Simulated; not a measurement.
Reactions of `OCC(O)O`.

Program: an electronic-structure code. Geometries: PBE0-D4/def2-TZVP. ΔE: electronic, gas phase. CCSD(T)/CBS adds triple-zeta CCSD(T) − MP2 to the extrapolated MP2 energy (def2 sets, frozen cores). This one scheme is used for every species. Functionals use def2-TZVPP. Elements past krypton have def2 core potentials. For Ge, Te outer-core shells are correlated without core-valence functions, which leaves a few kJ/mol of doubt a bond. Scalar relativity is left out up to krypton. Each species was taken in one conformer, which may not be the lowest.

| reaction | PBE0-D4 (kJ/mol) | CCSD(T)/CBS(def2) (kJ/mol) |
| --- | --- | --- |
| `OCC(O)O` + `[GeH3][TeH]` → `OC[Te][GeH3]` + `OCO` | 33 | 31 |
| `OCC(O)O` + CH₃SH → `CSC(O)O` + CH₃OH | 33 | 35 |
| `OCC(O)O` + NH₃ → `NC(O)O` + CH₃OH | 27 | 31 |
| `OCC(O)O` + `N[SiH2]N` → `N[SiH2]NCO` + `OCO` | 38 | 43 |

Largest T1 diagnostic: 0.011, for `CSC(O)O`.

Wall-clock times of runs on species here: CCSD(T)/def2-TZVPP single point (11 runs), 1.4 s to 5.4 min each. They ran on 2 to 4 threads of various AMD EPYC, Arm Neoverse and Intel Xeon processors (where recorded), plus one NVIDIA H100 GPU for one of the runs. Some shared hosts and GPUs; development build.
